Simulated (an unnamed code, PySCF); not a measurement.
C₃H₆GaNO, singlet, at a GFN2-xTB geometry (such geometries of metal compounds can be far from the true shape), with bond 8-6 at 2.4 times its length. Base run: CASSCF(2,4)/STO-3G (PySCF).

The PySCF input:
```python
from pyscf import gto, scf, mcscf
import numpy

mol = gto.Mole()
mol.atom = '''
    Ga   -0.61272180    0.26237536   -0.29327033
    C    -2.09237622   -1.13290912   -0.27931507
    H    -1.76386545   -2.01667886   -0.83175229
    H    -3.01427065   -0.75733339   -0.72644503
    H    -2.29580355   -1.43753282    0.75024086
    C    -0.37274475    2.18850565   -0.90057903
    H     0.42510495    2.23859004   -1.64562338
    H     0.34271438    3.66557015    1.14508286
    H    -1.28698695    2.59918726   -1.33228900
    N     0.95029549   -0.40692876    0.45484504
    C     1.95239892   -0.83604235    0.93448719
    O     2.92863726   -1.25408017    1.40174939
'''
mol.basis = 'sto-3g'
mol.verbose = 4
mol.build()

mf = scf.RHF(mol)
mf.kernel()
mc = mcscf.CASSCF(mf, 4, 2)
mc.fix_spin_(ss=0.0)
mc.kernel()
occ = numpy.linalg.eigvalsh(mc.fcisolver.make_rdm1(mc.ci, mc.ncas, mc.nelecas))[::-1]
ss = mc.fcisolver.spin_square(mc.ci, mc.ncas, mc.nelecas)[0]
print('natural occupations', occ.round(4), ' <S^2>', round(ss, 4))
```

Programs used: unnamed code, PySCF; a row that names a program was run with it.

Variants of this job, named by their change:

```
change                                                ΔE vs base (mEh)  natural occupations  <S^2> of the state        outcome
----------------------------------------------------  ----------------  -------------------  ------------------  -------------
base                                                             0.000  1.30 0.70 0.00 0.00                0.00      converged
orbitals = fixed (CASCI); correction = SC-NEVPT2                     ?  1.33 0.67 0.00 0.00                0.00      converged
correction = SC-NEVPT2                                          -336.1  1.30 0.70 0.00 0.00                0.00      converged
active space = 8 electrons, 9 orbitals                               ?                    ?                0.00      converged
code = unnamed                                                    0.008                    -                   -      converged
active space = 4 electrons, 4 orbitals                         -85.222  1.65 1.02 0.98 0.35                0.00      converged
start = MP2 natural orbitals                                     0.011  1.30 0.70 0.00 0.00                0.00      converged
solver = newton                                                  0.000  1.30 0.70 0.00 0.00                0.00      converged
orbitals = fixed (CASCI)                                             ?  1.33 0.67 0.00 0.00                0.00      converged
code = unnamed; correction = SC-NEVPT2, all electrons            -337.0                    -                   -      converged
active space = 8 electrons, 6 orbitals                               -                    -                   -  not converged
```

Problem. Fill in the missing entries.

Solution. 
- orbitals = fixed (CASCI); correction = SC-NEVPT2, ΔE vs base (mEh): -343.3
- active space = 8 electrons, 9 orbitals, ΔE vs base (mEh): -153.7
- active space = 8 electrons, 9 orbitals, natural occupations: 1.95 1.95 1.65 1.02 0.98 0.35 0.05 0.05 0.00
- orbitals = fixed (CASCI), ΔE vs base (mEh): 20.467

Active orbitals are taken around the Fermi level unless the row says otherwise; CASSCF can end in different local minima, and two programs can end on different orbitals. State-averaged rows give the lowest state.

The unnamed code warned in this series: the state or the total is in doubt.
